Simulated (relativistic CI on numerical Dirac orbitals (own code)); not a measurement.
**Electric-dipole lines of Es LXXV**

Calculated at this level of theory: Dirac-Coulomb-Breit CI, orbitals from a KLI potential per configuration, a model potential for QED, unscaled Slater integrals (own radial code, finite nucleus).

Configuration list (outside the closed core [Ne]): 3s2 3p6 3d7, 3s2 3p5 3d8, 3s2 3p4 3d9, 3s 3p6 3d8, 3p6 3d9, 3s 3p5 3d9, 3s2 3p6 3d6 4s, 3s2 3p6 3d6 4p, 3s2 3p4 3d8 4s, 3s2 3p6 3d6 4d, 3s2 3p5 3d7 4s, 3s2 3p6 3d6 4f, 3s2 3p4 3d8 4p, 3s2 3p5 3d7 4p, 3s2 3p6 3d5 4s2, 3s 3p6 3d7 4s. Levels of other configurations are missing.

| λ vac (Å) | Lower | Upper | A (s⁻¹) | gf | Branching (%) |
| --- | --- | --- | --- | --- | --- |
| 3.2565 | 3s2 3p6 3d7 4F_9/2 [1] | 3s2 3p6 3d6 4p 2H°_11/2 [164] | 4.31e+13 | 8.22e-01 | 99.7 |
| 3.2579 | 3s2 3p6 3d7 4F_9/2 [1] | 3s2 3p6 3d6 4p 4F°_9/2 [163] | 3.74e+13 | 5.95e-01 | 99.7 |
| 6.3113 | 3s2 3p6 3d7 2H_9/2 [15] | 3s2 3p5 3d8 2F°_7/2 [71] | 4.19e+13 | 2.00e+00 | 55.8 |
| 6.3599 | 3s2 3p6 3d7 4F_9/2 [5] | 3s2 3p5 3d8 2G°_9/2 [61] | 1.85e+13 | 1.12e+00 | 27.4 |
| 6.3763 | 3s2 3p6 3d7 4F_7/2 [4] | 3s2 3p5 3d8 4D°_7/2 [60] | 1.74e+13 | 8.51e-01 | 28.0 |
| 6.3813 | 3s2 3p5 3d8 2H°_11/2 [35] | 3s2 3p4 3d9 2G_9/2 [90] | 6.05e+13 | 3.69e+00 | 70.5 |
| 6.3978 | 3s2 3p6 3d7 2H_11/2 [8] | 3s2 3p5 3d8 2G°_9/2 [61] | 4.32e+13 | 2.65e+00 | 63.8 |
| 6.4022 | 3s2 3p6 3d7 4F_9/2 [5] | 3s2 3p5 3d8 4D°_7/2 [60] | 1.75e+13 | 8.61e-01 | 28.1 |
| 6.4030 | 3s2 3p6 3d7 2F_7/2 [10] | 3s2 3p5 3d8 2F°_5/2 [63] | 3.49e+13 | 1.29e+00 | 52.6 |
| 6.4397 | 3s2 3p6 3d7 4P_5/2 [7] | 3s2 3p5 3d8 4D°_7/2 [60] | 2.10e+13 | 1.04e+00 | 33.6 |
| 6.4540 | 3s2 3p6 3d7 2H_9/2 [15] | 3s2 3p5 3d8 2H°_9/2 [69] | 2.49e+13 | 1.56e+00 | 82.7 |
| 6.8825 | 3s2 3p5 3d8 4G°_11/2 [19] | 3s 3p6 3d8 4F_9/2 [73] | 4.33e+13 | 3.07e+00 | 62.1 |
| 6.9030 | 3s2 3p5 3d8 4G°_9/2 [29] | 3s 3p6 3d8 4F_7/2 [81] | 3.67e+13 | 2.10e+00 | 59.0 |
| 14.656 | 3s2 3p6 3d7 4F_9/2 [1] | 3s2 3p5 3d8 2F°_7/2 [25] | 7.22e+12 | 1.86e+00 | 89.8 |
| 14.768 | 3s2 3p6 3d7 4F_7/2 [4] | 3s2 3p5 3d8 2D°_5/2 [37] | 3.61e+12 | 7.07e-01 | 59.0 |
| 14.831 | 3s2 3p6 3d7 4F_9/2 [5] | 3s2 3p5 3d8 2G°_7/2 [38] | 5.82e+12 | 1.54e+00 | 81.5 |
| 14.902 | 3s2 3p6 3d7 2D_5/2 [3] | 3s2 3p5 3d8 2P°_3/2 [28] | 5.32e+12 | 7.08e-01 | 71.2 |
| 14.958 | 3s2 3p6 3d7 2H_11/2 [8] | 3s2 3p5 3d8 2G°_9/2 [40] | 5.74e+12 | 1.93e+00 | 84.1 |
| 15.158 | 3s2 3p6 3d7 2D_5/2 [3] | 3s2 3p5 3d8 2D°_5/2 [27] | 3.66e+12 | 7.55e-01 | 83.7 |
| 15.368 | 3s2 3p6 3d7 4F_9/2 [1] | 3s2 3p5 3d8 4F°_9/2 [22] | 3.61e+12 | 1.28e+00 | 97.2 |

Terms are leading LS components. Brackets give the number of a level in order of energy, since labels repeat. The list gives strong lines, with weight on those to low levels, without lines whose two gauges differ by over a factor of 2.5, among the lowest 200 of 2750 levels, so that lines to higher ones, which can be the strongest, are missing. Levels whose partners in the same complex of configurations lie outside the list can be far off, and so can their lines. Rates are taken at the computed energies, electric ones in the length gauge.

At this charge energies of transitions that change n are usually good to better than 1 %, and those within a shell (Δn = 0) to a few per cent.

LS names give the leading component of a level, which can be under half, so a name can repeat, a term be missing and a line seem to break the LS rules.

Run time: the calculation behind this took 1.6 s on one thread (processor not recorded).
